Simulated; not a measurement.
Frontier orbitals of C6H3FSn, SMILES `C#[C][Sn]([F])([C]#C)[C]#C`.

Charge 0, multiplicity 1. Correlated methods include outer-core shells of Sn, which these sets cover unevenly. Sn: def2 effective core potential. The structure was optimised at the PBE0-D4/def2-TZVP level. Basis def2-TZVPP.

```tsv
functional	HOMO (eV)	LUMO (eV)	gap (eV)
PBE	-7.42	-2.31	5.11
PBE0	-8.66	-1.46	7.20
HSE06 (plane-wave form)	-8.26	-1.83	6.43
BHLYP	-9.71	-0.55	9.16
CAM-B3LYP	-10.03	-0.45	9.58
ωB97M-V	-10.94	0.43	11.37
```

Against PBE, PBE0 changes HOMO and LUMO by −1.24 and +0.85 eV, ωB97M-V by −3.52 and +2.74 eV. A gap of 5.11 eV thus becomes 11.37 eV for the same molecule, so an orbital gap means little without its functional. A positive LUMO is unbound and depends on the basis.

Wall-clock times of runs on this molecule (11 atoms): PBE0-D4/def2-TZVPP single point, 11 s; PBE0-D4/def2-TZVP vibrational analysis, 13 min. They ran on 4 threads of Intel Xeon at 2.5 GHz. The hosts were shared with other jobs. The program was a development build.
